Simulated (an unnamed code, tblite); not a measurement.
Spin states of Fe(PH3)2(CO)3 (C3H6FeO3P2), formally d⁸, each relaxed with r2SCAN-D4/def2-SVP in the unnamed code. Electronic energies in the gas phase.

The xTB rows come from tblite.

Singlet geometry:

```xyz
15

Fe   -0.0025   -0.0018   -0.0017
P     0.7004   -1.0758    1.7506
H    -0.0798   -2.1390    2.2848
H     0.9184   -0.3689    2.9660
H     1.9472   -1.7597    1.7012
P    -0.6944    1.0773   -1.7550
H    -1.0584    2.4477   -1.6370
H    -1.8556    0.6292   -2.4444
H     0.1619    1.2035   -2.8843
C    -1.5194    0.3639    0.8279
O    -2.5164    0.6053    1.3739
C     0.1384   -1.4786   -0.9624
O     0.2322   -2.4510   -1.5919
C     1.3653    1.1078    0.1376
O     2.2628    1.8400    0.2346
```

Triplet geometry:

```tsv
atom	x (Å)	y (Å)	z (Å)
Fe1	0.023	-0.230	0.099
P2	-0.299	1.475	-2.226
H3	-0.174	1.864	-3.605
H4	0.056	2.760	-1.721
H5	-1.701	1.732	-2.188
P6	-0.255	-1.434	1.979
H7	0.187	-0.936	3.240
H8	0.326	-2.730	2.106
H9	-1.556	-1.818	2.427
C10	1.806	-0.121	0.146
O11	2.960	-0.050	0.177
C12	-0.176	-1.644	-1.053
O13	-0.229	-2.569	-1.742
C14	-0.394	1.360	0.885
O15	-0.574	2.340	1.475
```

Run but left out: HF/STO-3G (singlet: restricted singlet, unstable in another Hartree–Fock run and untested here).

Only these spin states were relaxed.

```
           level  triplet − singlet (kJ/mol)  lowest of these
        GFN1-xTB                       143.6          singlet
        GFN2-xTB                       177.0          singlet
PBE-D4/def2-TZVP                       156.4          singlet
```

Task: Estimate the rows for LDA (SPW92)/def2-TZVP, r2SCAN-D4/def2-TZVP, PBE0-D4/def2-TZVP.

Result: 
```tsv
level	triplet − singlet (kJ/mol)	lowest of these
LDA (SPW92)/def2-TZVP	209.1	singlet
r2SCAN-D4/def2-TZVP	138.3	singlet
PBE0-D4/def2-TZVP	115.2	singlet
```

The xTB methods have no spin-polarisation term.

Task: How do the metal–ligand distances follow the spin state?

Result: 
```csv
state,donor atoms,mean metal–ligand distance (Å),range (Å),Mulliken spin on the metal (PBE0)
singlet,5,1.929,1.77–2.17,0
triplet,5,2.119,1.79–2.90,1.76
```

⟨S²⟩ at PBE0-D4/def2-TZVP: singlet 0.00 (pure 0.00), triplet 2.06 (pure 2.00).

Time and hardware: timed runs behind this (inputs of 15 atoms), wall time on Arm Neoverse N1. Among them: PBE-D4/def2-TZVP single point in the unnamed code (2 runs), 10 to 20 s each on 4 threads; r2SCAN-D4/def2-TZVP single point in the unnamed code (2 runs), 23 to 45 s each on 4 threads; PBE0-D4/def2-TZVP single point in the unnamed code (2 runs), 25 to 64 s each on 4 threads; r2SCAN-D4/def2-SVP relaxation in the unnamed code (2 runs), 40 s to 7.5 min each on 4 threads. The hosts were shared, and the unnamed code was a development build.
